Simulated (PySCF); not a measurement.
Compound: C₅H₆NSSe (doublet state).
Structure used (GFN2-xTB), in Å, numbered top down from 1:
```
atom  x, y, z in Å
S1    -1.6020   -0.3897    2.0794
C2    -1.7876   -0.3128    0.2933
C3    -0.8200    0.6881   -0.3502
C4     0.5934    0.2336   -0.1831
C5     1.2457   -0.6548   -1.0760
N6     2.4588   -1.0385   -0.8047
Se7    3.0226   -0.3123    0.7181
C8     1.3990    0.5431    0.8779
H9    -2.8211   -0.0271    0.0909
H10   -1.6132   -1.3177   -0.0948
H11   -0.9587    1.6667    0.1127
H12   -1.0624    0.7656   -1.4128
H13    0.7867   -1.0272   -1.9794
H14    1.1581    1.1828    1.7066
```

Identity: `c1c(cn[se]1)CC[S]` [radical].

The calculation used UKS B3LYP, def2-TZVP with uncontracted s and p shells and three added tight s functions on Se, pcH-1 on C H N S, non-relativistic, mean-field spin-orbit, GIAO (PySCF). Isolated species at its GFN2-xTB geometry (one conformer only). Scalar relativity, which matters for contact couplings of copper and heavier atoms, is left out. The geometry wasn't refined by DFT: couplings that depend on bond lengths, twists or pyramidal angles can differ widely from those at the functional's own minimum, by a factor of two or more for some ions and for spin on atoms past the first row.

Output of the driver script. The program numbers atoms from 0.

```
UKS, coarse grid
  cycle   1  E = -3048.41501680  |g| = 1.55e+00
  cycle   2  E = -3045.25585355  |g| = 1.73e+00
  cycle   3  E = -3043.76409149  |g| = 2.22e+00
  cycle   4  E = -3048.04725013  |g| = 8.88e-01
  ...
  cycle  14  E = -3048.65030900  |g| = 2.58e-03
  cycle  15  E = -3048.65045189  |g| = 2.41e-03
  cycle  16  E = -3048.65059950  |g| = 2.31e-03
  cycle  17  E = -3048.65076152  |g| = 2.11e-03
  cycle  18  E = -3048.65082501  |g| = 1.96e-03
  cycle  19  E = -3048.65088813  |g| = 1.81e-03
  cycle  20  E = -3048.65114413  |g| = 5.56e-03
  cycle  21  E = -3048.65112458  |g| = 3.15e-03
  cycle  22  E = -3048.65112106  |g| = 2.04e-03
  cycle  23  E = -3048.65116065  |g| = 4.69e-03
  cycle  24  E = -3048.65117780  |g| = 3.06e-03
  cycle  25  E = -3048.65117770  |g| = 1.02e-03
  cycle  26  E = -3048.65119232  |g| = 9.07e-04
  cycle  27  E = -3048.65119638  |g| = 8.80e-04
UKS, final grid
  cycle   1  E = -3048.65115338  |g| = 6.74e-04
  cycle   2  E = -3048.65115277  |g| = 1.42e-03
  cycle   3  E = -3048.65115383  |g| = 2.23e-04
  cycle   4  E = -3048.65115393  |g| = 1.31e-04
  cycle   5  E = -3048.65115408  |g| = 1.21e-04
  cycle   6  E = -3048.65115422  |g| = 1.06e-04
  cycle   7  E = -3048.65115453  |g| = 9.18e-05
  cycle   8  E = -3048.65115492  |g| = 7.15e-05
  cycle   9  E = -3048.65115516  |g| = 5.58e-05
  cycle  10  E = -3048.65115531  |g| = 3.72e-05
  cycle  11  E = -3048.65115536  |g| = 2.14e-05
  cycle  12  E = -3048.65115537  |g| = 8.95e-06
E = -3048.65115537 Eh   <S^2> = 0.7527 (exact 0.7500)
g shifts (ppm)      1          2          3
  rmc          -221       -221       -221
  gc            -14         46         29
  oz_so         372      18630     420739
  total         154      18456     420570
hyperfine (MHz)  atom isotope    a_iso     a_fc   dipolar eigenvalues
    0   33S      16.59      16.59    -88.64    -87.85    176.49
    1   13C     -14.67     -14.67     -3.09     -1.55      4.64
    2   13C      -0.91      -0.91     -0.77     -0.52      1.30
    3   13C       0.45       0.45     -1.47     -0.94      2.41
    4   13C      -0.83      -0.83     -0.69      0.04      0.65
    5   14N       0.34       0.34     -0.45     -0.36      0.81
    6  77Se      -0.41      -0.41     -0.72     -0.52      1.24
    7   13C       2.87       2.87     -0.91     -0.70      1.61
    8    1H      90.06      90.06     -5.88     -1.63      7.51
    9    1H      56.08      56.08     -4.45     -3.07      7.52
   10    1H       0.75       0.75     -2.70     -2.14      4.84
   11    1H      -2.18      -2.18     -1.53     -1.21      2.74
   12    1H       0.18       0.18     -0.82     -0.66      1.48
   13    1H       1.24       1.24     -2.31     -1.79      4.09
```

**Question.** Can this result be taken as it stands? Point to the evidence in the output.

**Answer.** No. The largest g shift is +0.421, past the limit of 0.4 at which the run flags a species with elements past argon. The orbital-Zeeman/spin–orbit term is second order, a sum of spin–orbit matrix elements over excitation energies, so it grows and becomes less reliable as an excited state comes close; a shift this large should be checked with a method that treats spin–orbit coupling variationally or among several states. The contact and dipolar couplings don't rest on that expansion, but they belong to the state that the SCF found, and a close-lying state with the spin in another orbital would have other couplings; no stability test was run. The run left out the spin–orbit part of the hyperfine coupling.

**Question.** Where is the spin in this solution (atoms counted from 1)?

**Answer.** The largest Mulliken spin population is on S1 (+0.97). ⟨S²⟩ = 0.7527 against the exact 0.7500, so spin contamination is small. 

**Question.** Average a_iso over equivalent nuclei, turn it into first-order splittings with g = 2.0023, and give the multiplets for abundant isotopes (0.05 mT or more).

**Answer.** 
| nuclei (from 1) | isotope | I | position | a_iso (MHz) | \|a\| (mT) | splits into |
| --- | --- | --- | --- | --- | --- | --- |
| H9/H10 | 1H | 1/2 | 2 bonds from S1 | 73.1 | 2.61 | 1:2:1 triplet |

Nuclei that the bonding pattern makes equivalent are averaged, as if the motion that swaps them (rotation, inversion, ring flip) were fast. The 1H value of +73.1 MHz is a mean of couplings from 56.1 to 90.1 MHz in this one geometry, not an average over conformers.

The run took 4.9 min (with the writing of density and orbital grids) on Arm Neoverse V1, one thread, shared host with 64 logical CPUs at a one-minute load of 157, and the process peaked at 1.4 GiB of memory.
